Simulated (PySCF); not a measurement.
Task: Write Cartesian coordinates for `c1cc(n(c1Cl)C)Br` as optimised with PBE0-D3(BJ)/def2-SVP.

Result: 
```
atom  x, y, z in Å
C1    -1.691   -0.464   -0.045
N2    -0.262   -0.282   -0.088
C3     0.673   -1.286   -0.060
Cl4    0.190   -2.927   -0.019
C5     1.939   -0.748   -0.072
C6     1.779    0.662   -0.106
C7     0.425    0.909   -0.111
Br8   -0.451    2.552   -0.150
H9    -2.041   -0.649    0.983
H10   -2.178    0.441   -0.429
H11   -1.971   -1.320   -0.672
H12    2.868   -1.311   -0.062
H13    2.562    1.416   -0.127
```

Any rigid rotation of these coordinates is as good. Atoms count from 1 in this order. The C–C distances run from 1.376 Å (C3–C5, aromatic) to 1.419 Å (C5–C6, aromatic), a spread of 0.043 Å. The 3 C–N bonds span 1.373 Å (N2–C3, aromatic) to 1.441 Å (C1–N2, drawn single), a spread of 0.068 Å. The 5-membered ring N2–C3–C5–C6–C7 has internal angles of 106.6° to 109.9°; it is planar, 0.00 Å rms from its mean plane, widest ring torsion 0°. Of the pairs four or more bonds apart, Br8···H10 is among the closest relative to their van der Waals radii: 2.74 Å, 90 % of the sum of Bondi's values.

Bonds between heavy atoms (Å): C1–N2 1.441, N2–C3 1.373, C3–Cl4 1.710, C3–C5 1.376, C5–C6 1.419, C6–C7 1.376, C7–Br8 1.862, N2–C7 1.375.

Level of theory: PySCF 2.14.0, PBE0-D3(BJ)/def2-SVP geometry optimisation, gas phase.

Not checked by PBE0-D3(BJ)/def2-SVP frequencies.

Cost: the PBE0-D3(BJ)/def2-SVP geometry optimisation behind this (13 atoms in its input) took 46 s of wall time on one thread of Arm Neoverse V1, with a peak memory of 0.81 GiB. The host was shared with other jobs.
